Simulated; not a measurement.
Effect of the nuclear size on neutral lawrencium, [Rn] 5f14 7s2 7p1. All-electron calculation, Dirac Kohn-Sham, exchange-only LDA, spin-unpolarised, spherical densities, finite nucleus; open shells are shared between the two j in proportion to 2j + 1; Fermi nuclear charge, rms radius 5.95 fm. Program: a radial shooting solver on a logarithmic mesh with Libxc functionals. The rms radius is varied about that value; shifts are against it.

rms radius (fm),total energy shift (eV),density at nucleus (e/bohr^3),1s1/2 shift (meV),2s1/2 shift (meV),6s1/2 shift (meV),6p1/2 shift (meV),7s1/2 shift (meV),7p1/2 shift (meV),7p3/2 shift (meV)
4.781,-394,1.843e+07,-146000,-28000,-101,-2.98,-7.32,1.27,1.19
5.4351,-175,1.675e+07,-65300,-12500,-44.9,-1.34,-3.26,0.564,0.533
5.9465,0,1.567e+07,0.000,0.000,0.000,0.000,0.000,0.000,0.000
6.4341,171,1.477e+07,63600,12100,43.7,1.33,3.17,-0.548,-0.520
7.3201,490,1.341e+07,182000,34800,125,3.86,9.09,-1.57,-1.49

Slopes of the eigenvalues against <r^2> in GHz/fm^2, as finite differences over the two radii next to the reference (eigenvalue slopes, not the field-shift constants of lines): 1s1/2 2630000, 2s1/2 502000, 6s1/2 1810, 6p1/2 54.5, 7s1/2 131, 7p1/2 -22.7, 7p3/2 -21.5.

Timing: 5 timed runs behind this took 0.23 s of wall time each, on one thread (processor not recorded).
